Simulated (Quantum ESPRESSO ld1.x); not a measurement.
The numbers below are computed, except where a source is named.
All-electron atom: Ra in [Rn] 7p2 (not the ground configuration).

Code: ld1.x of Quantum ESPRESSO 7.5. Model: scalar-relativistic Kohn-Sham, LDA (Slater exchange, Perdew-Wang correlation), spin-polarised, spherical densities, point nucleus; open shells are filled with parallel spins first.

Energy parts (eV):
part                      energy
total                  -679233.1
kinetic                 785687.0
electron-nucleus      -1709002.1
Hartree                 255606.2
exchange-correlation    -11524.1

Orbitals (lengths in bohr, moments of r in powers of bohr):
orbital	occ.	eigenvalue (eV)	<1/r>
1s up	1	-104168	113.7
1s down	1	-104168	113.7
2s up	1	-19147.0	26.75
2s down	1	-19147.0	26.75
2p up	3	-16132.0	22.82
2p down	3	-16132.0	22.82
3s up	1	-4751.06	9.887
3s down	1	-4751.05	9.887
3p up	3	-3904.60	8.769
3p down	3	-3904.59	8.769
3d up	5	-3120.44	8.179
3d down	5	-3120.43	8.179
4s up	1	-1166.69	4.297
4s down	1	-1166.69	4.297
4p up	3	-889.814	3.814
4p down	3	-889.808	3.814
4d up	5	-594.647	3.443
4d down	5	-594.641	3.443
4f up	7	-275.387	3.087
4f down	7	-275.380	3.087
5s up	1	-245.142	1.897
5s down	1	-245.129	1.897
5p up	3	-162.188	1.636
5p down	3	-162.173	1.636
5d up	5	-71.8335	1.323
5d down	5	-71.8099	1.323
6s up	1	-37.7455	0.7827
6s down	1	-37.6871	0.7829
6p up	3	-19.1659	0.6171
6p down	3	-19.0829	0.6186
7s up	0	-5.0152	0.2795
7s down	0	-4.3417	0.2875
6d up	0	-3.2471	0.3386
6d down	0	-2.7973	0.3550
7p up	2	-2.3167	0.2012
7p down	0	-1.5732	0.1932

The highest occupied level is 7p up at -2.317 eV. The configuration is held as typed, so some empty levels lie below it. Summed over all electrons, <r^2> = 142.0 bohr^2, which gives a Langevin (diamagnetic) susceptibility term of -112 x 10^-6 cm^3/mol. The density falls to 0.001 e/bohr^3 at r = 5.83 bohr. Spin moment in Bohr magnetons: 2.

The run behind this took 1.7 s of wall time on one thread (processor not recorded).
